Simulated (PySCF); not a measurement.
States of one metal complex from SC-NEVPT2 in the d shell, PySCF, above the ground state:

```
2S+1  degeneracy  energy / cm⁻¹  f (electric dipole)
   2           1              0                    –
   2           1            494              2.8e-06
   2           1           4029              1.4e-08
   2           1           5495              1.0e-04
   2           1          14252              1.2e-06
```

Task: Which of these complexes, all computed at model or optimised geometries, gave the data?
A. [Rh(NCH)4]2+ (d7, square planar)
B. [TiCl5]2- (d1, trigonal bipyramidal)
C. [V(SH)6]2- (d1, octahedral)
D. [TiCl4]- (d1, tetrahedral)

Result: B. [TiCl5]2- (d1, trigonal bipyramidal) has 2A'', then 2A'' at 494, 2A' at 4029 cm⁻¹ (NEVPT2). The others: [Rh(NCH)4]2+ (d7, square planar) has 2A1g, then 2Eg at 5632, 2B2g at 13254 cm⁻¹ (NEVPT2); [V(SH)6]2- (d1, octahedral) has 2Eg (from 2T2g), then 2Ag (from 2T2g) at 194, 2Eg at 26112 cm⁻¹ (NEVPT2); [TiCl4]- (d1, tetrahedral) has 2E, then 2T2 at 6285 cm⁻¹ (NEVPT2).

The d shell alone is too small an active space for [Rh(NCH)4]2+ (an active orbital has only 0.62 squared overlap with the free ion's shell): its levels, fitted parameters, g values and moments show what this model gives and aren't sound predictions.

The d shell alone is too small an active space for [V(SH)6]2- (an active orbital has only 0.63 squared overlap with the free ion's shell): its levels, fitted parameters, g values and moments show what this model gives and aren't sound predictions.

On [TiCl5]2-: No frequencies were computed for the optimised geometry. Charge-transfer states lie outside this active space and may come lower than some of these levels. NEVPT2 on the d shell alone tends to put d–d bands too high for such charged or covalently bound ions.

Time and hardware: 4 timed runs behind this (inputs of 5 to 13 atoms) took 5.4 to 37 s of wall time each, on one thread of various AMD EPYC and Arm Neoverse processors. The hosts were shared, so the times are rough.
